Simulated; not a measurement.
Cu2+, 27 electrons, occupied as [Ne] 3s1 3p6 3d9 4f1 (not the ground configuration).

All-electron calculation, scalar-relativistic Kohn-Sham, LDA (Slater exchange, Perdew-Wang correlation), spin-polarised, spherical densities, finite nucleus; open shells are filled with parallel spins first; Fermi nuclear charge, rms radius 3.8823 fm. Program: a radial shooting solver on a logarithmic mesh with Libxc functionals.

Energy parts (eV):
| part | energy |
|---|---|
| total | -44788.842 |
| kinetic | 45436.296 |
| electron-nucleus | -106861.661 |
| Hartree | 18363.444 |
| exchange-correlation | -1726.921 |

Orbitals (lengths in bohr, moments of r in powers of bohr; r(max) is where P^2 peaks):
orbital,occ.,eigenvalue (eV),r(max)
1s up,1,-8880.629,0.03417
1s down,1,-8879.823,0.03417
2s up,1,-1105.078,0.1969
2s down,1,-1103.674,0.1969
2p up,3,-961.2809,0.1581
2p down,3,-960.0535,0.1581
3s up,1,-157.5782,0.6115
3s down,0,-154.7442,0.6122
3p up,3,-115.0555,0.6153
3p down,3,-112.3515,0.6163
3d up,5,-46.1748,0.5823
3d down,4,-43.8282,0.5852
4f up,1,-6.3953,5.208
4f down,0,-5.7089,5.387

The highest occupied level is 4f up at -6.395 eV. The configuration is held as typed, so some empty levels lie below it. The electron density at the nucleus is 2.215e+04 e/bohr^3 (large components only). The density falls to 0.001 e/bohr^3 at r = 3.01 bohr.

Run on one thread of a shared host, so times are rough (Arm Neoverse V2): 0.14 s of CPU time, 0.14 s wall, 16 iterations on 2198 mesh points.
